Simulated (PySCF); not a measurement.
Level of theory: core-valence-separated Tamm–Dancoff BHandHLYP/aug-pcX-1 (pcseg-1 on H, def2-SVPD on Se) in PySCF, non-relativistic, gas phase, PBE0-D3(BJ)/def2-SVP geometry. Absolute energies from this functional tend to lie a few eV below measured edges; no shift was applied.

Main lines of an unknown, eV (oscillator strength): C K: 281.6 (0.076), 285.6 (0.011), 286.0 (0.019), 286.3 (0.029), 286.4 (0.027). Listed: the first five lines at most of each edge with a tenth or more of its strongest line's intensity; roots within 0.03 eV on the same or equivalent atoms are summed. Only the lowest roots were sought, and the top ones are left out.

Question: Which candidate gives them?
A. `C=CC[SeH]`
B. `CCC=[Se]`

Answer: B. 

- `CCC=[Se]`: C K: 281.6 (0.076), 285.6 (0.011), 286.0 (0.019), 286.3 (0.029), 286.4 (0.027). First C line listed at 281.6 eV, hole on the carbon bonded to C, Se and H (1s→π*).
- `C=CC[SeH]`: C K: 282.5 (0.057), 282.8 (0.063), 284.7 (0.049), 285.7 (0.008), 286.0 (0.014). First C line listed at 282.5 eV, hole on the terminal =CH2 carbon (1s→π*).

One conformer each; other structures than these candidates weren't tested.

The values belong to the conformer `[CH3:1][CH2:2][CH:3]=[Se:4]`: C1–C2–C3–Se4 -125°.

Of two timed runs behind this (inputs of 10 atoms), the shorter needed 13 s of wall time and the longer 22 s, on one thread of Intel Xeon at 2.5 GHz (where recorded). Some hosts were shared with other jobs, which can slow a run.
